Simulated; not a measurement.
cis-NiCl2(SeMe2)2 (C₄H₁₂Cl₂NiSe₂). Total charge 0; triplet. Geometry PBE-D4/def2-SVP; atoms count from 1.

```
atom   x (Å)   y (Å)   z (Å)
 Ni1  -0.100   0.017  -0.790
 Cl2   1.821  -0.589  -1.707
 Cl3  -2.145   0.671  -1.301
 Se4   0.762   1.741   0.627
  C5  -0.859   2.477   1.448
  C6   0.861   2.965  -0.902
  H7  -1.691   2.348   0.730
  H8  -0.692   3.537   1.719
  H9  -1.054   1.884   2.362
 H10  -0.117   2.945  -1.418
 H11   1.128   3.982  -0.558
 H12   1.645   2.550  -1.563
Se13  -0.663  -1.790   0.674
 C14   1.093  -2.510   1.171
 C15  -1.000  -2.955  -0.867
 H16   1.784  -2.326   0.326
 H17   1.000  -3.584   1.418
 H18   1.429  -1.948   2.064
 H19  -0.126  -2.886  -1.542
 H20  -1.181  -3.992  -0.528
 H21  -1.895  -2.538  -1.364
```

Single mean-field runs in def2-TZVP are fitted with def2-universal-jkfit. The name describes the singlet; other states may take another shape.

(1) Estimate the Mulliken populations from the PBE0/def2-TZVP orbitals of the program.

(2) Where does the spin sit?

(3) And the Mayer bond orders between heavy atoms (over 0.3)?

Results:

(1) 
```json
{"atom": "Ni1", "charge (e)": "0.28", "spin (α − β)": "1.58", "d electrons": "8.52"}
{"atom": "Cl2", "charge (e)": "-0.48", "spin (α − β)": "0.08", "d electrons": "–"}
{"atom": "Cl3", "charge (e)": "-0.48", "spin (α − β)": "0.08", "d electrons": "–"}
{"atom": "Se4", "charge (e)": "0.18", "spin (α − β)": "0.14", "d electrons": "–"}
{"atom": "C5", "charge (e)": "-0.42", "spin (α − β)": "-0.01", "d electrons": "–"}
{"atom": "C6", "charge (e)": "-0.40", "spin (α − β)": "-0.01", "d electrons": "–"}
{"atom": "H7", "charge (e)": "0.18", "spin (α − β)": "0.00", "d electrons": "–"}
{"atom": "H8", "charge (e)": "0.15", "spin (α − β)": "0.00", "d electrons": "–"}
{"atom": "H9", "charge (e)": "0.15", "spin (α − β)": "0.00", "d electrons": "–"}
{"atom": "H10", "charge (e)": "0.17", "spin (α − β)": "0.00", "d electrons": "–"}
{"atom": "H11", "charge (e)": "0.15", "spin (α − β)": "0.00", "d electrons": "–"}
{"atom": "H12", "charge (e)": "0.18", "spin (α − β)": "0.00", "d electrons": "–"}
{"atom": "Se13", "charge (e)": "0.18", "spin (α − β)": "0.13", "d electrons": "–"}
{"atom": "C14", "charge (e)": "-0.42", "spin (α − β)": "-0.01", "d electrons": "–"}
{"atom": "C15", "charge (e)": "-0.40", "spin (α − β)": "-0.01", "d electrons": "–"}
{"atom": "H16", "charge (e)": "0.18", "spin (α − β)": "0.00", "d electrons": "–"}
{"atom": "H17", "charge (e)": "0.15", "spin (α − β)": "0.00", "d electrons": "–"}
{"atom": "H18", "charge (e)": "0.15", "spin (α − β)": "0.00", "d electrons": "–"}
{"atom": "H19", "charge (e)": "0.17", "spin (α − β)": "0.00", "d electrons": "–"}
{"atom": "H20", "charge (e)": "0.15", "spin (α − β)": "0.00", "d electrons": "–"}
{"atom": "H21", "charge (e)": "0.18", "spin (α − β)": "0.00", "d electrons": "–"}
```
Mulliken values depend strongly on the basis.

(2) Summed by element: Ni 1.58, Cl 0.15, Se 0.27, C -0.03, H 0.02, of 2 unpaired in all. Largest on single atoms: Ni1 1.58, Se4 0.14, Se13 0.13.

(3) Ni1–Cl2 0.79 (2.21 Å); Ni1–Cl3 0.80 (2.21 Å); Ni1–Se4 0.66 (2.39 Å); Ni1–Se13 0.66 (2.39 Å); Se4–C5 1.00 (1.96 Å); Se4–C6 0.97 (1.96 Å); Se13–C14 1.00 (1.96 Å); Se13–C15 0.97 (1.96 Å).
